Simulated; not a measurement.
Reactions of `[OH][Ti-]1([F])([F])[O]C=CC=[O+]1`.

Program: an electronic-structure code. Geometries: PBE0-D4/def2-TZVP. ΔE: electronic, gas phase. CCSD(T)/CBS adds triple-zeta CCSD(T) − MP2 to the extrapolated MP2 energy (def2 sets, frozen cores). This one scheme is used for every species. Double bonds are as drawn, so ΔE can hold a change between cis and trans. DFT in def2-TZVPP. B3LYP here is the variant with VWN-RPA as its local correlation; programs differ in this. For Br, Ga, Ti outer-core shells are correlated without core-valence functions, which leaves a few kJ/mol of doubt a bond. Scalar relativity is left out up to krypton. One conformer a species, not always the lowest.

```csv
reaction,MP2/CBS(def2) (kJ/mol),ωB97M-V (kJ/mol),B3LYP-D4 (kJ/mol),CCSD(T)/CBS(def2) (kJ/mol)
`[OH][Ti-]1([F])([F])[O]C=CC=[O+]1` + `[OH][Ga]([Cl])[Cl]` → `[Cl][Ga-]1([Cl])[O]C=CC=[O+]1` + `[OH][Ti]([OH])([F])[F]`,-67,-70,-69,-60
`[OH][Ti-]1([F])([F])[O]C=CC=[O+]1` + `[F][Ga]([SH])[Cl]` → `[OH][Ti]([F])([F])[SH]` + `[F][Ga-]1([Cl])[O]C=CC=[O+]1`,-7,-2,-4,1
`[OH][Ti-]1([F])([F])[O]C=CC=[O+]1` + HBr → `[OH][Ti]([F])([F])[Br]` + `O=C/C=C\O`,4,15,15,21
`[OH][Ti-]1([F])([F])[O]C=CC=[O+]1` + `BC[SiH2]CC` → `[CH3][Ti-]1([OH])([F])[O]C=CC=[O+]1` + `BC[SiH2]CF`,252,247,246,246
`[OH][Ti-]1([F])([F])[O]C=CC=[O+]1` + CH₄ → `[CH3][Ti-]1([OH])([F])[O]C=CC=[O+]1` + H–F,180,197,202,184
`[OH][Ti-]1([F])([F])[O]C=CC=[O+]1` + `C#[C][Ga]([F])[Cl]` → `C#[C][Ti]([OH])([F])[F]` + `[F][Ga-]1([Cl])[O]C=CC=[O+]1`,9,7,6,13
`[OH][Ti-]1([F])([F])[O]C=CC=[O+]1` + CH₃NH₂ → `CN/C=C/C=O` + `[OH][Ti]([OH])([F])[F]`,21,29,26,36
```

Largest T1 diagnostic: 0.024, for `[OH][Ti]([F])([F])[SH]`.

Wall times of runs on species here (2 to 16 atoms): PBE0-D4/def2-TZVPP single point (19 runs), 0.15 to 9.5 s each on 2 to 4 threads, plus one NVIDIA H100 GPU for 4 of the runs; PBE0-D4/def2-TZVP vibrational analysis (17 runs), 1.2 s to 4.3 min each on 2 to 4 threads, plus one NVIDIA H100 GPU for 5 of the runs. They ran on various AMD EPYC, Arm Neoverse and Intel Xeon processors (where recorded). Some hosts and some GPUs were shared, so the times are rough. The program was a development build.
